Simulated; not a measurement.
The numbers below are computed, except where a source is named.
Species: Fl III. Configuration: [Rn] 5f14 6d9 7s2 7p1 (not the ground configuration).

Code: a radial shooting solver on a logarithmic mesh with Libxc functionals. Model: scalar-relativistic Kohn-Sham, LDA (Slater exchange, Perdew-Wang correlation), spin-polarised, spherical densities, finite nucleus; open shells are filled with parallel spins first (spin-orbit coupling, left out, can overturn this in heavy ions); Fermi nuclear charge, rms radius 6.1 fm (estimated from 0.836 A^(1/3) + 0.57 fm).

Energy parts (hartree):
| part | energy |
|---|---|
| total | -49206.1371 |
| kinetic | 66160.1516 |
| electron-nucleus | -132000.7850 |
| Hartree | 17317.2404 |
| exchange-correlation | -682.7441 |

Orbitals (lengths in bohr, moments of r in powers of bohr; r(max) is where P^2 peaks; r(90%) holds 90 % of the orbital's charge):
[
 {"orbital": "1s up", "occ.": "1", "eigenvalue (hartree)": "-7412.424", "<r>": "0.009475", "r(max)": "0.005014", "r(90%)": "0.0182", "<r^2>": "0.0001319"},
 {"orbital": "1s down", "occ.": "1", "eigenvalue (hartree)": "-7412.424", "<r>": "0.009475", "r(max)": "0.005014", "r(90%)": "0.0182", "<r^2>": "0.0001319"},
 {"orbital": "2s up", "occ.": "1", "eigenvalue (hartree)": "-1523.359", "<r>": "0.03982", "r(max)": "0.03310", "r(90%)": "0.0632", "<r^2>": "0.001913"},
 {"orbital": "2s down", "occ.": "1", "eigenvalue (hartree)": "-1523.357", "<r>": "0.03982", "r(max)": "0.03310", "r(90%)": "0.0632", "<r^2>": "0.001913"},
 {"orbital": "2p up", "occ.": "3", "eigenvalue (hartree)": "-1129.966", "<r>": "0.04060", "r(max)": "0.03108", "r(90%)": "0.0669", "<r^2>": "0.002035"},
 {"orbital": "2p down", "occ.": "3", "eigenvalue (hartree)": "-1129.964", "<r>": "0.04060", "r(max)": "0.03108", "r(90%)": "0.0669", "<r^2>": "0.002035"},
 {"orbital": "3s up", "occ.": "1", "eigenvalue (hartree)": "-410.7044", "<r>": "0.1042", "r(max)": "0.09621", "r(90%)": "0.154", "<r^2>": "0.01251"},
 {"orbital": "3s down", "occ.": "1", "eigenvalue (hartree)": "-410.7032", "<r>": "0.1042", "r(max)": "0.09621", "r(90%)": "0.154", "<r^2>": "0.01251"},
 {"orbital": "3p up", "occ.": "3", "eigenvalue (hartree)": "-306.0489", "<r>": "0.1145", "r(max)": "0.1055", "r(90%)": "0.172", "<r^2>": "0.01527"},
 {"orbital": "3p down", "occ.": "3", "eigenvalue (hartree)": "-306.0476", "<r>": "0.1145", "r(max)": "0.1055", "r(90%)": "0.172", "<r^2>": "0.01527"},
 {"orbital": "3d up", "occ.": "5", "eigenvalue (hartree)": "-244.8036", "<r>": "0.1059", "r(max)": "0.08758", "r(90%)": "0.164", "<r^2>": "0.01310"},
 {"orbital": "3d down", "occ.": "5", "eigenvalue (hartree)": "-244.8019", "<r>": "0.1059", "r(max)": "0.08758", "r(90%)": "0.164", "<r^2>": "0.01310"},
 {"orbital": "4s up", "occ.": "1", "eigenvalue (hartree)": "-118.9444", "<r>": "0.2223", "r(max)": "0.2134", "r(90%)": "0.318", "<r^2>": "0.05582"},
 {"orbital": "4s down", "occ.": "1", "eigenvalue (hartree)": "-118.9425", "<r>": "0.2223", "r(max)": "0.2134", "r(90%)": "0.318", "<r^2>": "0.05582"},
 {"orbital": "4p up", "occ.": "3", "eigenvalue (hartree)": "-85.10876", "<r>": "0.2512", "r(max)": "0.2407", "r(90%)": "0.362", "<r^2>": "0.07167"},
 {"orbital": "4p down", "occ.": "3", "eigenvalue (hartree)": "-85.10691", "<r>": "0.2512", "r(max)": "0.2407", "r(90%)": "0.362", "<r^2>": "0.07167"},
 {"orbital": "4d up", "occ.": "5", "eigenvalue (hartree)": "-61.84363", "<r>": "0.2596", "r(max)": "0.2437", "r(90%)": "0.382", "<r^2>": "0.07739"},
 {"orbital": "4d down", "occ.": "5", "eigenvalue (hartree)": "-61.84156", "<r>": "0.2596", "r(max)": "0.2437", "r(90%)": "0.382", "<r^2>": "0.07739"},
 {"orbital": "4f up", "occ.": "7", "eigenvalue (hartree)": "-40.55730", "<r>": "0.2459", "r(max)": "0.2048", "r(90%)": "0.373", "<r^2>": "0.06958"},
 {"orbital": "4f down", "occ.": "7", "eigenvalue (hartree)": "-40.55533", "<r>": "0.2459", "r(max)": "0.2048", "r(90%)": "0.373", "<r^2>": "0.06958"},
 {"orbital": "5s up", "occ.": "1", "eigenvalue (hartree)": "-32.04349", "<r>": "0.4368", "r(max)": "0.4241", "r(90%)": "0.614", "<r^2>": "0.2134"},
 {"orbital": "5s down", "occ.": "1", "eigenvalue (hartree)": "-32.03969", "<r>": "0.4368", "r(max)": "0.4241", "r(90%)": "0.614", "<r^2>": "0.2134"},
 {"orbital": "5p up", "occ.": "3", "eigenvalue (hartree)": "-20.69185", "<r>": "0.5082", "r(max)": "0.4888", "r(90%)": "0.719", "<r^2>": "0.2898"},
 {"orbital": "5p down", "occ.": "3", "eigenvalue (hartree)": "-20.68813", "<r>": "0.5082", "r(max)": "0.4888", "r(90%)": "0.719", "<r^2>": "0.2898"},
 {"orbital": "5d up", "occ.": "5", "eigenvalue (hartree)": "-12.15320", "<r>": "0.5720", "r(max)": "0.5371", "r(90%)": "0.823", "<r^2>": "0.3703"},
 {"orbital": "5d down", "occ.": "5", "eigenvalue (hartree)": "-12.14901", "<r>": "0.5719", "r(max)": "0.5371", "r(90%)": "0.822", "<r^2>": "0.3702"},
 {"orbital": "5f up", "occ.": "7", "eigenvalue (hartree)": "-4.38793", "<r>": "0.6724", "r(max)": "0.5884", "r(90%)": "1.01", "<r^2>": "0.5236"},
 {"orbital": "5f down", "occ.": "7", "eigenvalue (hartree)": "-4.38145", "<r>": "0.6719", "r(max)": "0.5884", "r(90%)": "1.01", "<r^2>": "0.5227"},
 {"orbital": "6s up", "occ.": "1", "eigenvalue (hartree)": "-6.75084", "<r>": "0.8817", "r(max)": "0.8342", "r(90%)": "1.24", "<r^2>": "0.8651"},
 {"orbital": "6s down", "occ.": "1", "eigenvalue (hartree)": "-6.73808", "<r>": "0.8811", "r(max)": "0.8338", "r(90%)": "1.24", "<r^2>": "0.8638"},
 {"orbital": "6p up", "occ.": "3", "eigenvalue (hartree)": "-3.61729", "<r>": "1.100", "r(max)": "1.014", "r(90%)": "1.56", "<r^2>": "1.353"},
 {"orbital": "6p down", "occ.": "3", "eigenvalue (hartree)": "-3.59732", "<r>": "1.099", "r(max)": "1.013", "r(90%)": "1.56", "<r^2>": "1.350"},
 {"orbital": "6d up", "occ.": "5", "eigenvalue (hartree)": "-1.36193", "<r>": "1.497", "r(max)": "1.284", "r(90%)": "2.20", "<r^2>": "2.551"},
 {"orbital": "6d down", "occ.": "4", "eigenvalue (hartree)": "-1.33541", "<r>": "1.493", "r(max)": "1.282", "r(90%)": "2.20", "<r^2>": "2.539"},
 {"orbital": "7s up", "occ.": "1", "eigenvalue (hartree)": "-1.24041", "<r>": "2.047", "r(max)": "1.840", "r(90%)": "2.92", "<r^2>": "4.672"},
 {"orbital": "7s down", "occ.": "1", "eigenvalue (hartree)": "-1.20978", "<r>": "2.044", "r(max)": "1.836", "r(90%)": "2.91", "<r^2>": "4.660"},
 {"orbital": "7p up", "occ.": "1", "eigenvalue (hartree)": "-0.67507", "<r>": "2.832", "r(max)": "2.509", "r(90%)": "4.06", "<r^2>": "8.954"},
 {"orbital": "7p down", "occ.": "0", "eigenvalue (hartree)": "-0.64399", "<r>": "2.850", "r(max)": "2.508", "r(90%)": "4.11", "<r^2>": "9.091"}
]

The highest occupied level is 7p up at -18.370 eV. The spin density at the nucleus is -63.33 e/bohr^3 (1s -2.59, 2s -3.49, 3s 1.80, 4s 1.72, 5s -0.75, 6s -44.53, 7s -15.50).

Timing: the run behind this took 0.38 s on one thread (processor not recorded).
